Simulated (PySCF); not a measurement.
# Dipole moment and polarisability of fac-Mo(NH3)3(CO)3

Species: fac-Mo(NH3)3(CO)3, C₃H₉MoN₃O₃ (singlet state).
Structure used (PBE0-D3(BJ)/def2-SVP), in Å, numbered top down from 1:
```xyz
19
C3H9MoN3O3 angstrom
Mo    -0.2764   -0.3000   -0.2996
N     -0.3156   -0.2276    2.0487
H     -1.0483   -0.9094    2.2435
H     -0.6040    0.6415    2.4985
H      0.5168   -0.5538    2.5400
C     -0.2249   -0.3423   -2.2302
O     -0.2004   -0.3737   -3.3972
N      2.0643   -0.1722   -0.1241
H      2.3381   -0.8969   -0.7871
H      2.4921   -0.4208    0.7681
H      2.5126    0.6885   -0.4386
C     -2.2014   -0.3907   -0.4283
O     -3.3643   -0.4530   -0.5120
N     -0.2652    2.0489   -0.2364
H     -0.5841    2.5099    0.6160
H     -0.9628    2.2531   -0.9515
H      0.5904    2.5223   -0.5275
C     -0.2651   -2.2315   -0.3346
O     -0.2645   -3.3987   -0.3633
```

Level: PBE0/def2-SVPD (PySCF), static field, nuclei fixed, core orbitals frozen in the response. The polarisability tensor in these axes (au):

```
x   126.19  -3.56  -3.67
y    -3.56 125.52  -4.06
z    -3.67  -4.06 125.42
```

Problem. Diagonalise the tensor; give its mean and Δα, where Δα² is half the sum of the squared differences of the eigenvalues.

Solution. Principal values 118.16, 129.43 and 129.54 au; mean 125.71 au = 18.63 Å³ = 20.73 × 10⁻⁴⁰ C²·m²/J; Δα = 11.33 au (9 % of the mean).

Problem. What is the dipole moment, and where does it point?

Solution. (6.78, 7.48, 7.60) D, 12.64 D in size, pointing from the negative to the positive side. Measured along this direction, the outermost atoms are O13, O19 and O7 at the negative end and H4, H10, H15, H17 and 2 more at the positive end.

Problem. What molar refraction does this α imply?

Solution. Lorentz–Lorenz: R = (4π/3)N_A α = 2.5225 cm³/(mol·Å³) × 18.63 Å³ = 47.0 cm³/mol, in the limit of long wavelengths.

Problem. Sum over states: ᾱ = Σ f/ω², ω in Eh. What share falls to these 10 lowest TDDFT singlets (eV, f)? 2.83, 0.0005; 2.83, 0.0005; 2.97, 0.0076; 3.20, 0.0000; 3.29, 0.0001; 3.30, 0.0001; 3.31, 0.0001; 3.52, 0.0300; 3.53, 0.0296; 4.36, 0.0000.

Solution. They add up to 4.30 au, 3.4 % of the 125.71 au; the largest single term is 1.79 au, from the state at 3.52 eV. Terms in order: 0.05, 0.05, 0.64, 0.00, 0.01, 0.00, 0.01, 1.79, 1.76, 0.00 au. Higher excitations give the rest. The strengths listed sum to 0.068.

Problem. In a dilute gas of rigid molecules at 273 K, how does the orientational term μ²/3kT compare with the electronic polarisability?

Solution. In Gaussian units μ²/3kT = 1412.01 Å³ against 18.63 Å³, a ratio of 75.80; the Debye molar polarisation (4π/3)N_A(α + μ²/3kT) is 3608.9 cm³/mol, leaving out the vibrational part.

Isolated species at its PBE0-D3(BJ)/def2-SVP geometry, gas phase. Atoms past krypton carry effective core potentials; spin–orbit coupling is left out.

These values come from a run that also computed excited states. Hardware: one thread of an Arm Neoverse V1, on a shared host. Cost: 2.3 min (grids of density and orbitals included), 1.5 GiB resident at most.
